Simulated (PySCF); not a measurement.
Screening by computed properties: pick the candidate that meets the target.

Each SMILES stands for a single optimised conformer of the isolated species, non-relativistic unless stated; the electronic structure was computed with PySCF and density fitting.

Dipoles, sizes and rotational constants follow the conformer. The torsions of the flexible species, by atom-mapped SMILES:
- `[F:1][CH2:2][GeH2:3][AsH2:4]`: F1–C2–Ge3–As4 56°, H–As4–Ge3–C2 -35°, H–As4–Ge3–C2 57°
- `[AsH2:1][BH:2][CH:3]1[CH2:4][CH2:5][CH2:6]1`: As1–B2–C3–C4 -19°, H–As1–B2–C3 -139°, H–As1–B2–C3 -41°
- `[F:1][P:2]([F:3])[PH2:4]`: H–P4–P2–F1 174°, H–P4–P2–F1 81°
- `[CH3:1][NH:2][BH:3][AsH2:4]`: C1–N2–B3–As4 175°, H–As4–B3–N2 29°, H–As4–B3–N2 123°

Task: Wanted: smallest rotational constant between 1.4 GHz and 1.8 GHz (PBE0-D3(BJ)/def2-SVP) and vertical ionisation energy above 9.4 eV (ΔSCF CAM-B3LYP/def2-SVPD), at PBE0-D3(BJ)/def2-SVP geometries. Which candidate meets both?
A. `[AsH2]BC1CCC1`
B. `F[CH2][GeH2][AsH2]`
C. `F[P](F)[GeH3]`
D. `FP(F)Br`

Result: C. Computed values:
```csv
species,smallest rotational constant,vertical ionisation energy
[AsH2]BC1CCC1,0.909 GHz,9.15 eV
F[CH2][GeH2][AsH2],1.095 GHz,9.55 eV
F[P](F)[GeH3],1.705 GHz,9.66 eV
FP(F)Br,1.826 GHz,11.16 eV
```

Task: Wanted: lowest triplet excitation (Tamm–Dancoff) between 3 eV and 4.1 eV (TDA CAM-B3LYP/def2-SVPD) and dipole moment above 1.4 D (CAM-B3LYP/def2-SVPD), at PBE0-D3(BJ)/def2-SVP geometries. Which candidate meets both?
A. `F[P](F)[GeH3]`
B. `FP(F)P`
C. `F[CH2][GeH2][AsH2]`
D. `C1(B[AsH2])CCC1`
E. `CNB[AsH2]`
F. `[O]=[Mn](=[O])(=[O])[Cl]`

Result: A. Computed values:
```csv
species,lowest triplet excitation (Tamm–Dancoff),dipole moment
[O]=[Mn](=[O])(=[O])[Cl],1.98 eV,0.09 D
C1(B[AsH2])CCC1,3.78 eV,1.18 D
F[P](F)[GeH3],4.02 eV,1.87 D
FP(F)P,4.23 eV,2.09 D
CNB[AsH2],5.02 eV,2.64 D
F[CH2][GeH2][AsH2],5.34 eV,1.64 D
```

Task: Wanted: HOMO–LUMO gap between 7 eV and 8.4 eV (CAM-B3LYP/def2-SVPD) and lowest singlet excitation below 6 eV (TDDFT CAM-B3LYP/def2-SVPD), at PBE0-D3(BJ)/def2-SVP geometries. Which candidate meets both?
A. `BrP(F)F`
B. `[O]=[Mn](=[O])(=[O])[Cl]`
C. `[GeH2]([AsH2])[CH2]F`
D. `C1CC(B[AsH2])C1`
E. `F[P](F)[GeH3]`
F. `[H][As]([H])C(F)(F)F`
G. `N(B[AsH2])C`

Result: D. Computed values:
| species | HOMO–LUMO gap | lowest singlet excitation |
| --- | --- | --- |
| [O]=[Mn](=[O])(=[O])[Cl] | 6.67 eV | 2.37 eV |
| C1CC(B[AsH2])C1 | 8.01 eV | 4.58 eV |
| F[P](F)[GeH3] | 8.81 eV | 4.87 eV |
| N(B[AsH2])C | 9.00 eV | 5.76 eV |
| [GeH2]([AsH2])[CH2]F | 9.32 eV | 6.42 eV |
| BrP(F)F | 9.56 eV | 6.15 eV |
| [H][As]([H])C(F)(F)F | 10.17 eV | 6.68 eV |

Task: Wanted: HOMO energy above -8.2 eV (CAM-B3LYP/def2-SVPD) and static isotropic polarisability above 58 au (CAM-B3LYP/def2-SVPD), at PBE0-D3(BJ)/def2-SVP geometries. Which candidate meets both?
A. `F[P](F)[GeH3]`
B. `FC(F)(F)[AsH2]`
C. `[O]=[Mn](=[O])(=[O])[Cl]`
D. `CNB[AsH2]`
E. `[AsH2]BC1CCC1`

Result: D. Computed values:
```
                 species  HOMO energy  static isotropic polarisability
[O]=[Mn](=[O])(=[O])[Cl]    -11.28 eV                          56.1 au
          FC(F)(F)[AsH2]     -9.73 eV                          47.3 au
           F[P](F)[GeH3]     -8.68 eV                          60.8 au
           [AsH2]BC1CCC1     -8.31 eV                          93.3 au
               CNB[AsH2]     -8.15 eV                          71.1 au
```

Wall-clock times with 4 to 16 atoms in the input: TDDFT CAM-B3LYP/def2-SVPD (8 runs), 6.2 s to 1.9 min each; PBE0-D3(BJ)/def2-SVP geometry optimisation (4 runs), 16 to 60 s each. They ran on one thread of various AMD EPYC and Arm Neoverse processors (where recorded). The times give a sense of scale, and aren't a controlled comparison. Some hosts were shared, so the times are rough.
